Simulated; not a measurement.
Results of a calculation; reference values are marked as such.
Problem. Species: Rn+. Configuration: [Hg] 6p5 (the NIST ground configuration). Level of theory: non-relativistic Kohn-Sham, BLYP, spin-polarised, spherical densities, point nucleus; open shells are filled with parallel spins first (spin-orbit coupling, left out, can overturn this in heavy ions); relativity is left out, which matters for an element this heavy (a radial shooting solver on a logarithmic mesh with Libxc functionals). Some entries of the table are withheld. Estimate them.

| orbital | occ. | eigenvalue (eV) | r(max) (bohr) |
|---|---|---|---|
| 1s up | 1 | -87278.06 | 0.01168 |
| 1s down | 1 | -87278.04 | 0.01168 |
| 2s up | 1 | -14890.84 | 0.06331 |
| 2s down | 1 | -14890.83 | 0.06331 |
| 2p up | 3 | -14369.07 | 0.04904 |
| 2p down | 3 | -14369.06 | 0.04904 |
| 3s up | 1 | -3639.970 | 0.1720 |
| 3s down | 1 | -3639.957 | 0.1720 |
| 3p up | 3 | -3388.750 | 0.1614 |
| 3p down | 3 | -3388.734 | 0.1614 |
| 3d up | 5 | -2919.429 | 0.1262 |
| 3d down | 5 | -2919.415 | 0.1262 |
| 4s up | 1 | -859.8553 | 0.3788 |
| 4s down | 1 | -859.8314 | 0.3788 |
| 4p up | 3 | -747.2316 | 0.3764 |
| 4p down | 3 | -747.2059 | 0.3764 |
| 4d up | 5 | -538.3209 | 0.3656 |
| 4d down | 5 | -538.2938 | 0.3656 |
| 4f up | 7 | -252.2409 | 0.3167 |
| 4f down | 7 | -252.2124 | 0.3167 |
| 5s up | 1 | -169.2795 | 0.8037 |
| 5s down | 1 | -169.2148 | 0.8038 |
| 5p up | 3 | -128.8966 | 0.8370 |
| 5p down | 3 | -128.8298 | 0.8371 |
| 5d up | 5 | -60.8516 | 0.9305 |
| 5d down | 5 | -60.7476 | 0.9305 |
| 6s up | 1 | -25.4233 | 1.842 |
| 6s down | 1 | -24.8659 | 1.837 |
| 6p up | 3 | -15.9518 | (1) |
| 6p down | 2 | -15.3956 | (2) |

Solution. 
(1) 6p up r(max) (bohr): 2.086
(2) 6p down r(max) (bohr): 2.085

Run time: the calculation behind this needed 0.32 s of wall time on one thread (processor not recorded).
